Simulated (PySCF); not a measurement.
The dipole of `C=N[SiH2][Si@H](OC)N(C)C` from its density and from atomic charges.

Coordinates (GFN2-xTB, Å) and charges (e) from the PBE0/pcSseg-1 density (PySCF):

```tsv
atom	x	y	z	Mulliken	IAO	Hirshfeld	ESP-fitted
C1	3.230	-1.591	0.380	+0.0606	-0.0827	+0.0286	+0.2372
N2	2.626	-0.763	-0.333	-0.5764	-0.5142	-0.2243	-0.5043
Si3	1.884	0.762	-0.062	+0.4081	+0.5356	+0.2599	+0.3297
Si4	-0.344	0.555	-0.593	+0.8203	+0.9964	+0.3582	+0.2835
O5	-1.195	1.753	0.117	-0.6442	-0.6382	-0.2155	-0.2512
C6	-0.959	3.112	-0.044	-0.0141	-0.1929	-0.0326	-0.2085
N7	-1.073	-0.832	0.105	-0.7915	-0.5129	-0.1786	-0.1164
C8	-2.436	-0.869	0.576	-0.0663	-0.2986	-0.0720	-0.3357
C9	-0.572	-2.134	-0.243	-0.0888	-0.2990	-0.0749	-0.1773
H10	3.451	-1.455	1.442	+0.0969	+0.1083	+0.0443	+0.0380
H11	3.573	-2.526	-0.058	+0.1146	+0.1391	+0.0488	+0.0317
H12	2.603	1.580	-1.051	-0.0776	-0.1150	-0.0852	-0.0712
H13	2.174	1.397	1.243	-0.1018	-0.1412	-0.0884	-0.0846
H14	-0.579	0.682	-2.055	-0.1201	-0.1839	-0.1015	-0.0810
H15	-1.170	3.424	-1.070	+0.1000	+0.1290	+0.0404	+0.1164
H16	-1.617	3.655	0.636	+0.1197	+0.1538	+0.0498	+0.1178
H17	0.082	3.360	0.184	+0.1003	+0.1197	+0.0383	+0.0945
H18	-2.754	0.140	0.812	+0.1298	+0.1597	+0.0386	+0.1196
H19	-2.500	-1.487	1.476	+0.1026	+0.1306	+0.0369	+0.1062
H20	-3.111	-1.290	-0.179	+0.0906	+0.1151	+0.0306	+0.1222
H21	-0.611	-2.799	0.625	+0.1046	+0.1302	+0.0359	+0.0757
H22	0.457	-2.054	-0.580	+0.1376	+0.1447	+0.0325	+0.0822
H23	-1.164	-2.591	-1.046	+0.0953	+0.1164	+0.0307	+0.0754
```

Question: Form Σ q r in debye for every column and set it beside the full dipole.

Answer: The full density gives (0.21, -0.26, 0.98) D, 1.03 D in size; dipole vectors point from the negative to the positive end.

```
    scheme    μx     μy     μz  size (D)  share of the full size (%)  angle to the full dipole (°)
  Mulliken  0.45   0.52  -0.10      0.69                          67                           101
       IAO  0.73   0.96  -0.35      1.25                         122                           109
 Hirshfeld  0.38   0.06   0.42      0.57                          55                            36
ESP-fitted  0.20  -0.27   0.95      1.00                          97                             1
```

Question: Which set comes closest?

Answer: Length of the difference vector: ESP-fitted 0.03 D, Hirshfeld 0.66 D, Mulliken 1.35 D, IAO 1.87 D. Closest: ESP-fitted. The schemes that divide the density aren't constrained to reproduce the dipole.

Question: What is left for the Hirshfeld atoms' own dipoles?

Answer: The Hirshfeld atoms' densities add up to the full density, so μ = Σ q r + Σ (atomic dipoles). The atomic dipoles sum to (0.21, -0.26, 0.98) − (0.38, 0.06, 0.42) = (-0.17, -0.32, 0.56) D, 0.66 D in size.

Question: With the origin at the mean of the coordinates, (0.000, 0.001, 0.012) Å, which are the largest single terms, by size, of the IAO dipole along the direction of the full one?

Answer: Si4 -3.75, H14 +1.98, O5 +1.81, H15 -1.32, H10 +1.27 D; all 23 atoms together -0.42 D. The single terms depend on the origin, their sum doesn't.

Question: Give the size of the full dipole in other units.

Answer: 1.03 D = 0.406 au = 0.215 e·Å = 3.44 × 10⁻³⁰ C·m.

Geometry: GFN2-xTB, one conformer, isolated molecule.

Conformer computed: `[CH2:1]=[N:2][SiH2:3][Si@H:4]([O:5][CH3:6])[N:7]([CH3:8])[CH3:9]`: C1–N2–Si3–Si4 -119°, N2–Si3–Si4–O5 160°, Si3–Si4–O5–C6 57°, Si3–Si4–N7–C8 145°.

The PBE0/pcSseg-1 NMR shielding run behind this (23 atoms in its input) took 52 s of wall time on one thread of Arm Neoverse V2, with a peak memory of 1.1 GiB. The host was shared, so the time is rough.
